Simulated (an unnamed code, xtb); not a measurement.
**Two structures of CH2BFI+**

Structure I: a singlet given by its coordinates. Structure II: `FB[CH+]I`, a singlet. Both are isolated ions in the gas phase, relaxed with r2SCAN-D4/def2-SVP; the shapes shown needn't be the lowest conformers.

I (Å):

```yaml
atoms:
  - { symbol: C, position_ang: [-1.3544, 1.6854, 0.4706] }
  - { symbol: B, position_ang: [-2.3712, 0.7281, 1.0248] }
  - { symbol: F, position_ang: [-3.3651, 0.4081, 1.7413] }
  - { symbol: I, position_ang: [-1.0571, -0.4233, -0.3697] }
  - { symbol: H, position_ang: [-1.6044, 2.3613, -0.3603] }
  - { symbol: H, position_ang: [-0.4601, 1.9612, 1.0485] }
```

Close contacts (Å): C1–B2 1.50, C1–I4 2.29, B2–F3 1.27, B2–I4 2.24, C1–H5 1.10, C1–H6 1.10.

II (Å):

```xyz
6

C    -1.3873    0.4862    0.4982
B    -2.1047    1.8147    0.9647
F    -1.4408    2.8032    1.4762
I    -0.5159    0.3205   -1.2704
H    -3.3040    1.8277    0.7859
H    -1.4457   -0.4503    1.0808
```

Problem. Estimate which is lower in electronic energy at CCSD(T)/def2-TZVP, and by roughly how much.

Solution. The CCSD(T)/def2-TZVP calculation puts structure I lower, by 123.5 kJ/mol.

The same difference at several levels:

| level | geometry | E(II) − E(I) (kJ/mol) | departure from the last row (kJ/mol) | job, with rough time for the two |
| --- | --- | --- | --- | --- |
| GFN2-xTB | GFN2-xTB | +118.3 | −5.1 | optimisation |
| HF/STO-3G | GFN2-xTB | +135.5 | +12.1 | single point, 1 s |
| r2SCAN-D4/def2-SVP//GFN2-xTB | GFN2-xTB | +146.6 | +23.2 | single point, 4.5 s |
| r2SCAN-D4/def2-SVP | r2SCAN-D4/def2-SVP | +143.0 | +19.5 | optimisation, 60 s |
| HF/def2-TZVP | r2SCAN-D4/def2-SVP | +109.3 | −14.2 | part of the CCSD(T) run |
| MP2/def2-TZVP | r2SCAN-D4/def2-SVP | +149.0 | +25.5 | part of the CCSD(T) run |
| CCSD(T)/def2-TZVP | r2SCAN-D4/def2-SVP | +123.5 |  | single point, 3.7 min |

None of the levels shown reverses the order. The largest departure from CCSD(T)/def2-TZVP is that of MP2/def2-TZVP, 25.5 kJ/mol.

With harmonic frequencies from r2SCAN-D4/def2-SVP (ideal gas, rigid rotor, one conformer each, 298.15 K, 1 atm): on the last row, ΔE + ΔZPE = +116.8, ΔH = +117.9, ΔG = +114.0 kJ/mol.

The T1 diagnostic of structure II is large, so the coupled-cluster value is less sure. The correlated steps freeze 7 core orbitals; the filled d shell of I is correlated, in a basis made for valence electrons. Atoms past krypton carry core potentials in the def2 sets, other sets are all-electron and non-relativistic, and no spin–orbit term is included. Mirror images aren't counted in ΔG. Codes used: unnamed code, xtb 6.7.1; the last row on 1 thread of Arm Neoverse V1 on a shared host.
